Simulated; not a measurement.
Species: La2+. Configuration: [Xe] 5d1. Method: Dirac Kohn-Sham, BP86, spin-unpolarised, spherical densities, finite nucleus; open shells fill j = l - 1/2 first; Fermi nuclear charge, rms radius 4.855 fm; computed with a radial shooting solver on a logarithmic mesh with Libxc functionals.

Unscreened Slater integrals over Kohn-Sham orbitals (hartree). Large and small components are both included. Empty in this configuration: 4f5/2.

\begin{tabular}{lr}
integral & value \\ \hline
F0(5d3/2,5d3/2) & 0.35391 \\
F2(5d3/2,5d3/2) & 0.18612 \\
F0(5d3/2,5p3/2) & 0.40538 \\
F2(5d3/2,5p3/2) & 0.19836 \\
G1(5d3/2,5p3/2) & 0.23336 \\
G3(5d3/2,5p3/2) & 0.14457 \\
F0(5d3/2,5p1/2) & 0.41030 \\
G1(5d3/2,5p1/2) & 0.22206 \\
F0(5d3/2,5s1/2) & 0.42188 \\
G2(5d3/2,5s1/2) & 0.14535 \\
F0(5d3/2,4f5/2) & 0.44064 \\
F2(5d3/2,4f5/2) & 0.13106 \\
G1(5d3/2,4f5/2) & 0.078761 \\
G3(5d3/2,4f5/2) & 0.059628 \\
F0(5p3/2,5p3/2) & 0.49620 \\
F2(5p3/2,5p3/2) & 0.26817 \\
F0(5p3/2,5p1/2) & 0.50655 \\
G2(5p3/2,5p1/2) & 0.27209 \\
F0(5p3/2,5s1/2) & 0.53157 \\
G1(5p3/2,5s1/2) & 0.35264 \\
F0(5p3/2,4f5/2) & 0.57666 \\
F2(5p3/2,4f5/2) & 0.21963 \\
G2(5p3/2,4f5/2) & 0.13209 \\
G4(5p3/2,4f5/2) & 0.099051 \\
F0(5p1/2,5p1/2) & 0.51782 \\
F0(5p1/2,5s1/2) & 0.54517 \\
G1(5p1/2,5s1/2) & 0.37262 \\
F0(5p1/2,4f5/2) & 0.59583 \\
G2(5p1/2,4f5/2) & 0.14514 \\
F0(5s1/2,5s1/2) & 0.57853 \\
F0(5s1/2,4f5/2) & 0.64538 \\
G3(5s1/2,4f5/2) & 0.14795 \\
F0(4f5/2,4f5/2) & 0.81529 \\
F2(4f5/2,4f5/2) & 0.37599 \\
F4(4f5/2,4f5/2) & 0.23361 \\
\end{tabular}

Run time: the run behind this took 0.15 s on one thread (processor not recorded).
